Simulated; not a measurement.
Consider the atomization: `C/C=C(\C)Br` → Br• + 4 C• + 7 H•.

Computed with an electronic-structure code on PBE0-D4/def2-TZVP structures; ΔE is electronic, products minus reactants. CCSD(T)/CBS adds triple-zeta CCSD(T) − MP2 to the extrapolated MP2 energy (def2 sets, frozen cores). This one scheme is used for every species, atoms too. DFT in def2-TZVPP. B3LYP here is the variant with VWN-RPA as its local correlation; programs differ in this. No spin–orbit coupling; open shells (•) take unrestricted orbitals. Spin–orbit coupling would lower the free atoms: a little for C; clearly for Br. Bonds to Br are less sure, by a few kJ/mol each and by 10 to 20 or more in all where they break to atoms, as the def2 sets lack core-valence functions. Scalar relativity is left out up to krypton.

`C/C=C(\C)Br`:

Cartesian coordinates in Å:
```
C -0.914 -0.091 -1.393
C -1.008 0.040 0.090
C 0.011 0.081 0.938
C 1.468 0.010 0.657
Br -0.374 0.253 2.799
H -1.389 0.764 -1.882
H 0.112 -0.157 -1.753
H -1.448 -0.984 -1.731
H -2.011 0.108 0.498
H 1.918 -0.844 1.170
H 1.974 0.908 1.019
H 1.660 -0.088 -0.412
```

```
             level  ΔE (eV)  difference from CCSD(T)/CBS
            PBE-D4    50.07                         1.23
         r2SCAN-D4    49.05                         0.21
           PBE0-D4    49.32                         0.48
          B3LYP-D4    48.85                         0.01
           ωB97X-V    48.80                        -0.04
           ωB97M-V    48.88                         0.04
            B2PLYP    48.38                        -0.46
               PBE    49.81                         0.97
            r2SCAN    48.99                         0.15
              PBE0    49.11                         0.27
             B3LYP    48.44                        -0.40
     HF/def2-TZVPP    36.38                       -12.46
    MP2/def2-TZVPP    48.48                        -0.36
SCS-MP2/def2-TZVPP    48.14                        -0.70
   CCSD/def2-TZVPP    47.02                        -1.82
CCSD(T)/def2-TZVPP    47.74                        -1.10
     HF/def2-QZVPP    36.40                       -12.44
    MP2/def2-QZVPP    49.12                         0.28
SCS-MP2/def2-QZVPP    48.86                         0.02
      HF/CBS(def2)    36.41                       -12.43
     MP2/CBS(def2)    49.58                         0.74
    CCSD/CBS(def2)    48.12                        -0.72
       CCSD(T)/CBS    48.84                            0
```

Largest T1 diagnostic among the species: 0.009.

From PBE to PBE0 (25 % exact exchange), in def2-TZVPP and without D4, ΔE moves by −0.70 eV: exact exchange takes away binding that semilocal exchange gives to molecules. The D4 term adds +0.41 eV with B3LYP and +0.22 eV with PBE0; it sums over pairs of atoms, weighted by their polarisabilities, and B3LYP, whose exchange is more repulsive, gets the larger term.

For atomizations the MP2-based limit and the directly extrapolated one differ by several kJ/mol either way, and by 10 to 25 for some Ge, Se and Sn compounds, so smaller differences from it don't rank the levels.

Wall times of runs on species here (12 atoms): PBE-D4/def2-TZVPP single point, 3.3 s; B3LYP-D4/def2-TZVPP single point, 6.5 s; r2SCAN-D4/def2-TZVPP single point, 6.5 s; wB97M-V/def2-TZVPP single point, 16 s; PBE0-D4/def2-TZVP relaxation, 26 s; CCSD(T)/def2-TZVPP single point, 6.3 min. They ran on 4 threads of Arm Neoverse V1. The hosts were shared, so the times are rough. The program was a development build.
